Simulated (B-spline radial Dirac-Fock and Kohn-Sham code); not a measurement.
**Magnetic form factor of the 3d shell of Bk⁷⁴⁺**

System: the Bk⁷⁴⁺ ion in the configuration [Ar] 3d5.

These are calculated numbers from a B-spline atomic structure program; the model is configuration-average Dirac-Fock orbitals. ⟨j_K⟩ is the integral of the 3d radial density with the spherical Bessel function j_K(4πsr), s = sin θ/λ.

| s (Å⁻¹) | ⟨j0⟩ | ⟨j2⟩ | ⟨j4⟩ |
| --- | --- | --- | --- |
| 0 | 1.0000 | 0.0000 | 0.0000 |
| 0.07 | 0.9994 | 0.0002 | 0.0000 |
| 0.08 | 0.9992 | 0.0003 | 0.0000 |
| 0.11 | 0.9985 | 0.0006 | 0.0000 |
| 0.13 | 0.9979 | 0.0009 | 0.0000 |
| 0.17 | 0.9964 | 0.0015 | 0.0000 |
| 0.21 | 0.9945 | 0.0022 | 0.0000 |
| 0.26 | 0.9915 | 0.0034 | 0.0000 |
| 0.32 | 0.9872 | 0.0051 | 0.0000 |
| 0.41 | 0.9790 | 0.0083 | 0.0000 |
| 0.51 | 0.9678 | 0.0128 | 0.0001 |
| 0.63 | 0.9512 | 0.0193 | 0.0002 |
| 0.79 | 0.9244 | 0.0297 | 0.0004 |
| 0.99 | 0.8838 | 0.0452 | 0.0009 |
| 1.24 | 0.8239 | 0.0675 | 0.0021 |
| 1.55 | 0.7387 | 0.0978 | 0.0048 |

Radial moments of the shell: ⟨r²⟩ = 0.01710, ⟨r⁴⟩ = 0.0004894, ⟨r⁶⟩ = 2.109e-05 in powers of bohr.
